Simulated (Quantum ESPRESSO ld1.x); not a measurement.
The numbers below are computed, except where a source is named.
Ionisation of Cf+, [Rn] 5f10 7s1, to Cf2+, [Rn] 5f10, under several functionals. Scalar-relativistic Kohn-Sham, spin-polarised, spherical densities, point nucleus; open shells are filled with parallel spins first; ld1.x of Quantum ESPRESSO 7.5. The NIST Atomic Spectra Database gives 12.0 eV (semi-empirical). Rank these functionals by the error of their Delta-SCF ionisation energy: LDA (Slater exchange, Perdew-Zunger correlation); LDA (Slater exchange, VWN5 correlation); exchange-only LDA; LDA (Slater exchange, Perdew-Wang correlation); LDA (Slater exchange, Perdew-Wang correlation) + SIC; LDA (Slater exchange, Perdew-Zunger correlation) + SIC.

Answer. From best to worst: exchange-only LDA 12.124 eV (+0.124); LDA (Slater exchange, Perdew-Wang correlation) + SIC 12.753 eV (+0.753); LDA (Slater exchange, Perdew-Zunger correlation) + SIC 12.756 eV (+0.756); LDA (Slater exchange, Perdew-Zunger correlation) 12.856 eV (+0.856); LDA (Slater exchange, Perdew-Wang correlation) 12.866 eV (+0.866); LDA (Slater exchange, VWN5 correlation) 12.871 eV (+0.871). Open shells are spherical and high-spin; term and fine-structure splittings are not resolved. Spin-orbit splitting is averaged out at the scalar-relativistic level.

Beside tabulated values, note that scalar-relativistic runs lack spin-orbit coupling.

Time and hardware: 12 timed runs behind this took 1.1 to 6.8 s of wall time each (median 1.2 s), on one thread (processor not recorded).
